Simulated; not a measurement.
Values are calculated unless marked as measured or tabulated.
Sr3+, 35 electrons, occupied as [Ar] 3d10 4s2 4p5. Code: a radial shooting solver on a logarithmic mesh with Libxc functionals. Model: scalar-relativistic Kohn-Sham, BLYP, spin-unpolarised, spherical densities, point nucleus.

Local quantities along the radius. ELF = 1/(1 + alpha^2) is the electron localisation function; alpha = (tau - tau_W)/tau_unif compares the Pauli kinetic energy density with that of the uniform gas. tau is taken from the large components.

r (bohr),ELF,alpha
0.002021,1.000,0.02055
0.002674,1.000,0.02132
0.003567,0.999,0.02288
0.004719,0.999,0.02545
0.006294,0.999,0.02980
0.008328,0.999,0.03684
0.01102,0.998,0.04902
0.0147,0.995,0.07254
0.01945,0.986,0.1197
0.02573,0.951,0.2269
0.03432,0.800,0.4992
0.0454,0.470,1.062
0.06008,0.301,1.523
0.08013,0.458,1.087
0.106,0.720,0.6240
0.1414,0.768,0.5489
0.1871,0.504,0.9929
0.2475,0.264,1.669
0.3302,0.550,0.9049
0.4369,0.772,0.5431
0.578,0.697,0.6590
0.7709,0.289,1.570
1.02,0.294,1.550
1.35,0.772,0.5434
1.8,0.811,0.4830
2.382,0.521,0.9584
3.177,0.079,3.424
4.203,0.002,22.45

On this mesh the ELF has minima near r = 0.060, 0.25, 0.88 bohr, which separate the shells, and maxima near 0.12 (0.78), 0.44 (0.77), 1.6 (0.83).

The run behind this took 0.12 s on one thread (processor not recorded).
